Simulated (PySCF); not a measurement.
# Calculated NMR data

PySCF 2.14.0 with density-fitted response routines calculation with PBE0/pcSseg-1 with gauge-including orbitals and coordinates at the GFN2-xTB level; a single conformation, relativity neglected, equivalent nuclei averaged, no solvent model.

Referencing at the same level of theory: TMS for ¹H (σref 31.72), ¹³C (σref 186.93). Where no couplings were computed, multiplicities follow the n + 1 count of equivalent neighbours, and m marks all less simple cases (inequivalent or close neighbours, rings, F or P nearby). Shifts are as computed. Against solution values, carbons near 30 ppm lie about +3 ppm off and those near 130 ppm about +5 ppm; carbons on Cl a further +6 ppm. Of 1211 compounds with measured shifts, 218 miss one by over three times the rms of a fit or turn the order of signals round; such compounds aren't used in these exercises. Carbons bonded to Cl come out too deshielded.

Compound 1 (C$_{8}$H$_{7}$ClO$_{2}$). ¹H NMR (600 MHz, computed): δ 8.85 (d, 1H), 7.82 (m, 1H), 7.28 (m, 1H), 6.83 (d, 1H), 4.06 (s, 3H). ¹³C{¹H} NMR (computed): δ 169.8, 169.3, 144.8, 142.7, 124.5, 123.0, 113.9, 55.7. Structure: `InChI=1S/C8H7ClO2/c1-11-7-5-3-2-4-6(7)8(9)10/h2-5H,1H3`.

Compound 2 (C$_{7}$H$_{13}$N$_{3}$). ¹H NMR (600 MHz, computed): δ 7.61 (s, 1H), 4.44 (q, 2H), 2.84 (sept, 1H), 1.40 (t, 3H), 1.35 (d, 6H). ¹³C{¹H} NMR (computed): δ 149.3, 134.5, 44.4, 28.1, 27.2, 20.0. Structure: `CCn1nncc1C(C)C`.

Compound 3 (C$_{5}$H$_{9}$Cl). ¹H NMR (600 MHz, computed): δ 5.18 (m, 1H), 5.18 (m, 1H), 3.51 (t, 2H), 2.46 (t, 2H), 1.84 (s, 3H). ¹³C{¹H} NMR (computed): δ 151.4, 120.3, 50.2, 48.2, 24.9. Structure: SMILES C=C(C)CCCl.

Timing: 3 timed runs behind this (PBE0/pcSseg-1 NMR shielding; inputs of 15 to 23 atoms) took 18 to 64 s of wall time each, on one thread of Arm Neoverse V1 (where recorded). Some hosts were shared with other jobs, which can slow a run.
